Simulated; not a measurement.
Reaction (formal exchange of groups at a B–O bond): `CBOCC` + `[AlH3]` → `C[BH][AlH2]` + `CCO`

Gas-phase electronic energies from the program, PBE0-D4/def2-TZVP geometries. CBS: MP2 limit from def2 TZ/QZ plus the TZ coupled-cluster correction, frozen cores. This one scheme is used for every species. DFT in def2-TZVPP. One conformer a species, not always the lowest.

`CBOCC`:

```xyz
14

C    -2.336    0.740    0.667
B    -1.202   -0.025   -0.085
O     0.025    0.523   -0.177
C     1.099   -0.131   -0.832
C     2.173   -0.500    0.162
H    -2.730    0.125    1.484
H    -3.186    0.910   -0.004
H    -2.015    1.700    1.074
H    -1.389   -1.105   -0.593
H     0.727   -1.019   -1.355
H     1.493    0.564   -1.580
H     3.025   -0.951   -0.352
H     2.522    0.385    0.698
H     1.794   -1.217    0.893
```

`[AlH3]`:

Z-matrix (Å, degrees):
```
Al
H 1 1.586
H 1 1.586 2 120.0
H 1 1.586 2 120.0 3 -179.9
```

`C[BH][AlH2]`:

```xyz
9

C    -0.628   -0.757   -1.070
B    -0.536    0.320    0.051
Al    1.171    0.801    1.228
H     0.308   -1.106   -1.509
H    -1.344   -0.521   -1.863
H    -1.066   -1.622   -0.539
H    -1.572    0.885    0.309
H     1.523   -0.001    2.563
H     2.145    2.002    0.831
```

`CCO`:

Cartesian coordinates in Å:
```
C 0.883 0.044 0.227
C -0.481 -0.396 -0.257
O -1.530 0.394 0.263
H 1.664 -0.620 -0.155
H 0.925 0.036 1.318
H 1.115 1.057 -0.116
H -0.690 -1.415 0.077
H -0.508 -0.406 -1.356
H -1.378 1.306 0.000
```

```
      species  r2SCAN0-D4 energy (Eh)
      `CBOCC`              -219.79073
     `[AlH3]`              -244.16450
`C[BH][AlH2]`              -308.88554
        `CCO`              -154.99795
```

Question: Work out ΔE.

Answer: ΔE = (-308.88554) + (-154.99795) − (-219.79073) − (-244.16450) = 0.07174 Eh = +1.95 eV. CCSD(T)/CBS gives +1.95 eV.

Largest T1 diagnostic among the species: 0.012.

At CCSD(T), def2-SVP lies +0.22 eV from the extrapolated value and def2-TZVPP +0.03 eV. Leaving LDA and LC-ωPBE aside and taking each functional with its dispersion term where it has one, the values, not all of them listed here, spread over 0.24 eV, from revPBE-D4 to B97M-V. LDA lies +0.15 eV from PBE without D4. From BLYP to BHLYP (50 % exact exchange), in def2-TZVPP and without D4, ΔE moves by +0.08 eV.

Wall-clock times of runs on species here (4 to 14 atoms): LC-wPBE/def2-TZVPP single point, 1 s on 2 threads; CCSD(T)/def2-SVP single point (4 runs), 0.15 to 13 s each on 2 to 4 threads; PBE0-D4/def2-TZVPP single point (4 runs), 0.35 to 4.7 s each on 2 to 4 threads; r2SCAN0-D4/def2-TZVPP single point (4 runs), 0.7 to 7.5 s each on 2 to 4 threads; PBE0-D4/def2-TZVP relaxation (4 runs), 1.1 to 38 s each on 2 to 4 threads; PBE0-D4/def2-TZVP vibrational analysis (4 runs), 6 s to 5 min each on 2 to 4 threads. The processor was AMD EPYC 9R45 (where recorded). Some hosts were shared with other jobs. The program was a development build.
